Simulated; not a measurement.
Task: Species: At59+. Configuration: [Ar] 3d8 (the NIST ground configuration). All-electron calculation, Dirac Kohn-Sham, PBE, spin-unpolarised, spherical densities, point nucleus; open shells are shared between the two j in proportion to 2j + 1. Program: a radial shooting solver on a logarithmic mesh with Libxc functionals.

Spin-orbit splittings of the eigenvalues, e(l+1/2) - e(l-1/2), with zeta = 2 splitting/(2l+1) and mean radii in bohr:

shell  occ.  splitting (eV)  zeta (eV)  <r> j=l-1/2  <r> j=l+1/2
2p        6            2621       1747      0.05176      0.06096
3p        6               ?          ?       0.1509       0.1660
3d        8           137.3      54.93       0.1429       0.1475

Estimate the 3p splitting.

Result: 634.1 eV (zeta = 422.8 eV).

Time and hardware: the run behind this took 0.1 s of wall time on one thread (processor not recorded).
